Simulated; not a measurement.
A geometry optimisation was started from the structure below. C2H5AlO (intended: SMILES [CH3][AlH][CH]=O), flat 2D drawing with 0.05 A of noise.

```xyz
9

C     -1.4544    -0.2186    -0.0233
Al     0.0519     0.4395     0.0654
C      1.5838    -0.3242     0.0355
O      3.1095     0.5559    -0.0106
H     -1.8922     0.7521     0.0098
H     -0.8411    -1.2548    -0.0559
H     -2.4283    -0.6507     0.0383
H      0.2242     2.0676    -0.0579
H      1.6465    -1.3668    -0.0013
```
Charge 0, spin multiplicity 1.

Task: Describe the outcome of relaxing it with PBE/def2-TZVP, restricted.

Result: After 57 energy evaluations the energy has fallen by 834.0 kJ/mol and it rearranges. Against the intended bonding: Newly counted as bonds: Al2–O4 (3.06 → 2.01 Å). The end point (C1): minimum.

Final geometry:
```xyz
9

C     -1.4701    -0.1806    -0.2638
Al     0.2129     0.6328     0.3221
C      1.8259    -0.4720     0.3857
O      1.8137     0.0641    -0.7595
H     -2.0014     0.4736    -0.9724
H     -1.3178    -1.1546    -0.7513
H     -2.1468    -0.3407     0.5909
H      0.4001     2.1260     0.8386
H      2.6834    -1.1486     0.6097
```

On the way the run lingered on a plateau 26.44 kJ/mol above its end. Bonds are judged by distance (1.2 times the sum of covalent radii, 1.32 for bridging hydrogen, 1.5 where pieces are held stiffly; atoms across a flat four-ring of two O, N, S or halogen bridges, and doubly bridged s-block atoms, are not joined).
